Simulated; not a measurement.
Reactions of `[CH3][In]([CH3])[F]`.

Computed with an electronic-structure code on PBE0-D4/def2-TZVP structures; ΔE is electronic, products minus reactants. CBS: MP2 limit from def2 TZ/QZ plus the TZ coupled-cluster correction, frozen cores. This one scheme is used for every species. DFT in def2-TZVPP. Elements past krypton have def2 core potentials. For I, In, Sb, Ti outer-core shells are correlated without core-valence functions, which leaves a few kJ/mol of doubt a bond. Scalar relativity is left out up to krypton. Each species was taken in one conformer, which may not be the lowest. Close contacts that the SMILES don't draw, and that count in the energies: O···In 2.38 Å in `[CH3][In]([F])[O][Si](O)(O)O`.

```
                                                                                                                                               reaction  PBE-D4 (eV)  ωB97M-V (eV)  CCSD/CBS(def2) (eV)  MP2/CBS(def2) (eV)  CCSD(T)/CBS(def2) (eV)
                                                                             `[CH3][In]([CH3])[F]` + `CN(C)[Si]O` → `[CH3][In]([OH])[F]` + `C[Si]N(C)C`         0.92          1.02                 0.96                0.96                    0.93
`[CH3][In]([CH3])[F]` + `CC1=CC(C(F)(F)F)=[O+][Ti-]([OH])([OH])([OH])[O]1` → `CC1=CC(C(F)(F)F)=[O+][In-]([CH3])([CH3])[O]1` + `[OH][Ti]([OH])([OH])[F]`        -0.68         -0.74                -0.70               -0.73                   -0.66
                                                                            `[CH3][In]([CH3])[F]` + `[Cl][SbH2]` → `[CH3][In]([F])[Cl]` + `[CH3][SbH2]`        -0.42         -0.47                -0.49               -0.49                   -0.49
                                                                    `[CH3][In]([CH3])[F]` + `CO[Si](C)(N)F` → `[CH3][In]([CH3])[CH3]` + `CO[Si](N)(F)F`        -0.21         -0.36                -0.41               -0.40                   -0.39
                                                                              `[CH3][In]([CH3])[F]` + `C=CC(Cl)OC` → `C[O][In]([CH3])[F]` + `C=CC(C)Cl`        -0.50         -0.53                -0.65               -0.67                   -0.64
                                                                              `[CH3][In]([CH3])[F]` + `CCBO[SiH3]` → `[CH3][In]([F])[O][SiH3]` + `CBCC`         0.79          0.80                 0.74                0.74                    0.74
                                                                        `[CH3][In]([CH3])[F]` + `BO[Si](O)(O)O` → `[CH3][In]([F])[O][Si](O)(O)O` + `BC`         0.43          0.35                 0.32                0.31                    0.30
                                                                                             `[CH3][In]([CH3])[F]` + `OI` → `[CH3][In]([F])[I]` + CH₃OH        -2.04         -2.16                -2.24               -2.24                   -2.17
                                                                                               `[CH3][In]([CH3])[F]` + HCl → `[CH3][In]([F])[Cl]` + CH₄        -1.39         -1.44                -1.43               -1.42                   -1.41
                                                                      `[CH3][In]([CH3])[F]` + `CC(N)[SiH2]N` → `[CH3][In]([CH3])[NH2]` + `CC(F)[SiH2]N`         0.88          0.84                 0.85                0.92                    0.86
```

Largest T1 diagnostic: 0.023, for `[OH][Ti]([OH])([OH])[F]`.

Wall times of runs on species here (2 to 23 atoms): PBE-D4/def2-TZVPP single point (30 runs), 0.25 to 11 s each on 2 to 11 threads, plus one NVIDIA H100 GPU for 5 of the runs; PBE0-D4/def2-TZVPP single point (30 runs), 0.2 to 10 s each on 2 to 11 threads, plus one NVIDIA H100 GPU for 5 of the runs; B97M-V/def2-TZVPP single point (26 runs), 0.7 to 21 s each on 2 to 11 threads, plus one NVIDIA H100 GPU for 3 of the runs; PBE0-D4/def2-TZVP relaxation (30 runs), 0.65 s to 4.5 min each on 2 to 11 threads, plus one NVIDIA H100 GPU for 6 of the runs; CCSD(T)/def2-TZVPP single point (30 runs), 0.25 s to 12 min each on 2 to 11 threads, plus one NVIDIA H100 GPU for 6 of the runs; PBE0-D4/def2-TZVP vibrational analysis (24 runs), 1.5 s to 6 min each on 2 to 4 threads, plus one NVIDIA H100 GPU for 2 of the runs. They ran on various AMD EPYC, Arm Neoverse and Intel Xeon processors (where recorded). Some hosts and some GPUs were shared, and the program was a development build.
